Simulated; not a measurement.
Question: Species: No VII. Configuration: [Rn] 5f10. Calculated with a radial shooting solver on a logarithmic mesh with Libxc functionals: scalar-relativistic Kohn-Sham, PBEsol, spin-polarised, spherical densities, finite nucleus; open shells are filled with parallel spins first (spin-orbit coupling, left out, can overturn this in heavy ions); Fermi nuclear charge, rms radius 5.9 fm (estimated from 0.836 A^(1/3) + 0.57 fm). Some entries of the table are withheld. Estimate them.

| orbital | occ. | eigenvalue (eV) | <1/r> (bohr^-1) | <r> (bohr) |
|---|---|---|---|---|
| 1s down | 1 | -149983.4 | 149.8 | 0.01162 |
| 1s up | 1 | -149983.4 | 149.8 | 0.01162 |
| 2s up | 1 | -29296.92 | 35.38 | 0.04871 |
| 2s down | 1 | -29296.89 | 35.38 | 0.04871 |
| 2p up | 3 | -23346.14 | 27.62 | 0.04692 |
| 2p down | 3 | -23346.10 | 27.62 | 0.04692 |
| 3s up | 1 | -7699.373 | 12.88 | 0.1261 |
| 3s down | 1 | -7698.649 | 12.88 | 0.1261 |
| 3p up | 3 | -6085.086 | 10.75 | 0.1329 |
| 3p down | 3 | -6084.310 | 10.75 | 0.1329 |
| 3d up | 5 | -4901.960 | 9.831 | 0.1216 |
| 3d down | 5 | -4901.334 | 9.832 | 0.1216 |
| 4s up | 1 | -2139.191 | 5.651 | 0.2703 |
| 4s down | 1 | -2138.708 | 5.650 | 0.2703 |
| 4p up | 3 | -1614.103 | 4.814 | 0.2960 |
| 4p down | 3 | -1613.684 | 4.813 | 0.2960 |
| 4d up | 5 | -1163.339 | 4.337 | 0.3057 |
| 4d down | 5 | -1162.867 | 4.337 | 0.3056 |
| 4f up | 7 | -713.5180 | 3.997 | 0.2944 |
| 4f down | 7 | -712.8043 | 3.998 | 0.2944 |
| 5s up | 1 | -565.9289 | 2.632 | 0.5449 |
| 5s down | 1 | -563.8173 | 2.637 | 0.5442 |
| 5p up | 3 | -395.8506 | 2.226 | 0.6190 |
| 5p down | 3 | -393.2485 | 2.230 | 0.6182 |
| 5d up | 5 | -238.9244 | 1.884 | 0.7082 |
| 5d down | 5 | -236.0409 | 1.887 | 0.7077 |
| 6s up | 1 | -147.2872 | 1.170 | 1.145 |
| 6s down | 1 | -145.0554 | 1.162 | 1.150 |
| 6p up | 3 | -102.8334 | (1) | 1.381 |
| 6p down | 3 | -101.2783 | (2) | 1.392 |
| 5f up | 7 | -93.5525 | 1.414 | 0.9193 |
| 5f down | 3 | -90.7856 | 1.408 | 0.9255 |
| 6d up | 0 | -63.1145 | 0.7080 | 1.796 |
| 6d down | 0 | -62.2882 | 0.6993 | 1.814 |
| 7s up | 0 | -57.3321 | 0.5511 | (3) |
| 7s down | 0 | -56.8719 | 0.5478 | (4) |

Answer: 
(1) 6p up <1/r> (bohr^-1): 0.9421
(2) 6p down <1/r> (bohr^-1): 0.9331
(3) 7s up <r> (bohr): 2.347
(4) 7s down <r> (bohr): 2.361

The calculation behind this took 0.37 s of wall time on one thread (processor not recorded).
